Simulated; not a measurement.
Species: Ac+. Configuration: [Rn] 7s0.5 7p1.5 (fractional occupations, a model configuration). All-electron calculation, scalar-relativistic Kohn-Sham, r2SCAN, spin-polarised, spherical densities, finite nucleus; open shells are filled with parallel spins first (spin-orbit coupling, left out, can overturn this in heavy ions); meta-GGA in the generalised Kohn-Sham scheme; Fermi nuclear charge, rms radius 5.6697 fm. Program: a radial shooting solver on a logarithmic mesh with Libxc functionals.

Unscreened Slater integrals over Kohn-Sham orbitals (hartree). They are taken over the spin-up orbitals.

| integral | value |
|---|---|
| F0(7p,7p) | 0.18246 |
| F2(7p,7p) | 0.10271 |
| F0(7p,7s) | 0.19856 |
| G1(7p,7s) | 0.12083 |
| F0(7p,6p) | 0.22606 |
| F2(7p,6p) | 0.057964 |
| G0(7p,6p) | 0.010311 |
| G2(7p,6p) | 0.014332 |
| F0(7p,6s) | 0.23014 |
| G1(7p,6s) | 0.018258 |
| F0(7s,7s) | 0.22368 |
| F0(7s,6p) | 0.27155 |
| G1(7s,6p) | 0.025689 |
| F0(7s,6s) | 0.27756 |
| G0(7s,6s) | 0.011498 |
| F0(6p,6p) | 0.46335 |
| F2(6p,6p) | 0.25385 |
| F0(6p,6s) | 0.50348 |
| G1(6p,6s) | 0.31801 |
| F0(6s,6s) | 0.56167 |

Derived for the open shells (J is the average intra-shell exchange parameter used in DFT+U). 7p: J = F2/5 = 0.02054 hartree.

Run time: the run behind this needed 0.37 s of wall time on one thread (processor not recorded).
